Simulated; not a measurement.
`FC1OCN1[SiH3]` + `[SiH3][NH][AlH][Cl]` → `[SiH3][N]([SiH3])[AlH][Cl]` + `FC1NCO1`  (ligand exchange at the Si–N bond)

Isolated molecules relaxed with PBE0-D4/def2-TZVP; ΔE leaves out vibrations. CCSD(T)/CBS adds triple-zeta CCSD(T) − MP2 to the extrapolated MP2 energy (def2 sets, frozen cores). Functionals use def2-TZVPP. B3LYP here is the variant with VWN-RPA as its local correlation; programs differ in this. One conformer a species, not always the lowest.

```csv
level,ΔE (kJ/mol)
PBE-D4,-6.6
ωB97M-V,-7.2
B3LYP,2.3
HF/def2-TZVPP,0.6
SCS-MP2/def2-TZVPP,-6.0
CCSD/def2-TZVPP,-6.5
HF/def2-QZVPP,0.4
MP2/CBS(def2),-7.2
```

Problem. What does CCSD(T)/CBS give? (An estimate is asked.)

Solution. The program gave: -7.8 kJ/mol. The listed levels differ from it by 1.2, 0.6, 10.1, 8.4, 1.8, 1.3, 8.2, 0.6 kJ/mol.

Largest T1 diagnostic among the species: 0.012.

In def2-TZVPP, CCSD(T) changes the Hartree–Fock value by −8.5 kJ/mol (the triples alone add −1.4 kJ/mol) and MP2 changes it by −7.9 kJ/mol. The D4 term adds −5.3 kJ/mol with B3LYP and −2.7 kJ/mol with PBE0; it sums over pairs of atoms, weighted by their polarisabilities, and B3LYP, whose exchange is more repulsive, gets the larger term.

CCSD(T)/CBS has its own doubt, a few kJ/mol and more with outer-core shells, so smaller differences from it don't rank the levels.

Wall-clock times of runs on species here (9 to 12 atoms): PBE-D4/def2-TZVPP single point (4 runs), 3.2 to 9.5 s each on 2 to 4 threads, plus one NVIDIA H100 GPU for one of the runs; PBE0-D4/def2-TZVP vibrational analysis (3 runs), 1.8 to 3.2 min each on 2 threads, plus one NVIDIA H100 GPU for one of the runs. They ran on AMD EPYC 7R13 or Arm Neoverse V1. The hosts and some GPUs were shared with other jobs. The program was a development build.
